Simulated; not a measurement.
Cost and result up the ladder for B₈C₂ (10 atoms). Charge 0, multiplicity 1. Geometry: PBE0-D4/def2-SVP.

```
atom    x (Å)    y (Å)    z (Å)
  B1  -1.2283  -1.1623  -1.2044
  B2   1.4860   1.4052   1.2173
  B3   1.7785   1.6752  -0.3145
  B4   1.0641   0.9977  -1.5055
  B5  -1.5070  -1.4190   0.6028
  B6  -0.0595  -0.0612  -1.4871
  B7   0.5459   0.5156   0.0868
  B8  -0.4732  -0.4411   1.3853
  C9  -2.1169  -1.9978  -0.5082
 C10   0.5104   0.4876   1.7275
```

The program on 4 threads of Arm Neoverse V1 on a shared host. Times are rough, and most runs start from the orbitals of an earlier one. No level here is sound enough to serve as a yardstick. Binding counts from free atoms at the same level (B doublet, C triplet; other spins of the atoms weren't run), without zero-point energy or a counterpoise term.

B3LYP takes the VWN-RPA correlation. HSE06 is defined as in plane-wave codes, on full-range PBE exchange. Correlated methods freeze 10 core orbitals. The rows differ in basis, and correlated rows in double-zeta sets carry the largest basis error. The structure comes from a short search, and lower isomers may exist.

Run but left out: HF/STO-3G, HF/6-31G (restricted singlet, unstable in another Hartree–Fock run and untested here).

Correlated methods converge slowly with the basis, most of all in double-zeta sets.

| level | functions | binding energy per atom (eV) | remarks |
| --- | --- | --- | --- |
| ωB97X-V/def2-TZVP | 310 | 5.03 | restricted SCF unstable in HF |
| HSE06-D4/def2-TZVPD | 370 | 5.30 | restricted SCF unstable in HF |
| CCSD(T)/def2-SVP | 140 | 4.85 | large T1 (0.023), restricted SCF unstable |
| PBE0-D4/def2-SVP | 140 | 5.40 | restricted SCF unstable in HF |
| r2SCAN-D4/def2-TZVP | 310 | 5.28 | restricted SCF unstable in HF |
| RPA@PBE/def2-TZVP | 310 | 4.47 | restricted SCF unstable in HF |
| PBE0-D4/def2-TZVPD | 370 | 5.29 | restricted SCF unstable in HF |
| PBE0-D4/def2-TZVP | 310 | 5.29 | restricted SCF unstable in HF |
| B3LYP-D4/6-31G | 90 | 4.93 | restricted SCF unstable in HF |
| PBE-D4/def2-TZVPD | 370 | 5.45 | restricted SCF unstable in HF |
| PBE-D4/def2-SVP | 140 | 5.55 | restricted SCF unstable in HF |
| PBE-D4/def2-TZVP | 310 | 5.45 | restricted SCF unstable in HF |
| HSE06-D4/def2-TZVP (with forces) | 310 | 5.30 | restricted SCF unstable in HF |
| MP2/def2-TZVP | 310 | 5.22 | restricted SCF unstable in HF |

Question: Estimate how long each takes.

Answer: B3LYP-D4/6-31G 1.3 s; PBE-D4/def2-SVP 1.5 s; PBE0-D4/def2-SVP 1.8 s; PBE-D4/def2-TZVP 3.7 s; PBE-D4/def2-TZVPD 6.5 s; MP2/def2-TZVP 6.5 s; r2SCAN-D4/def2-TZVP 7 s; PBE0-D4/def2-TZVP 7.5 s; PBE0-D4/def2-TZVPD 9 s; HSE06-D4/def2-TZVP (with forces) 10 s; HSE06-D4/def2-TZVPD 11 s; RPA@PBE/def2-TZVP 11 s; ωB97X-V/def2-TZVP 16 s; CCSD(T)/def2-SVP 19 s. On shared hardware such times vary by a factor of up to 3.
